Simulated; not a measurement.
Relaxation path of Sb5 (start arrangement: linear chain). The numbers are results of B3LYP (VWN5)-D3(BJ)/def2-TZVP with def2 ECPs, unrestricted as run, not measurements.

```xyz
5

Sb     0.0000     0.0000    -5.7805
Sb     0.0000     0.0000    -2.8903
Sb     0.0000     0.0000     0.0000
Sb     0.0000     0.0000     2.8903
Sb     0.0000     0.0000     5.7805
```
Charge 0, spin multiplicity 2.

Energy above the end point at the optimiser's evaluations (trial steps that it rejected included):

```csv
evaluation,kcal/mol
1,27.89
2,9.34
3,7.76
4,2.30
5,1.89
6,1.85
7,2.52
8,1.42
9,0.86
10,0.13
11,0.01
12,0.00
13,0.00
14,0.00
15,0.00
```

Distances along the way (Å):

| evaluation | Sb2–Sb3 |
|---|---|
| 1 | 2.89 |
| 3 | 3.04 |
| 6 | 2.93 |
| 9 | 3.25 |
| 12 | 3.65 |
| 15 | 3.67 |

Outcome: it ends as a complex of Sb3 + Sb2 (closest contact Sb2···Sb3 3.7 Å); not proven a minimum (small imaginary modes left: 11i cm⁻¹) (C∞v). Spin–orbit coupling is left out, which matters for heavy atoms. The multiplicity was held at 2; other spin states were not compared, and one may lie lower. Which piece holds the spin is not read from the run. Another start of this set ends 79.6 kcal/mol lower at this level ([Sb]12[Sb]3[Sb]4[Sb]1[Sb]234; C4v). <S²> = 0.82.
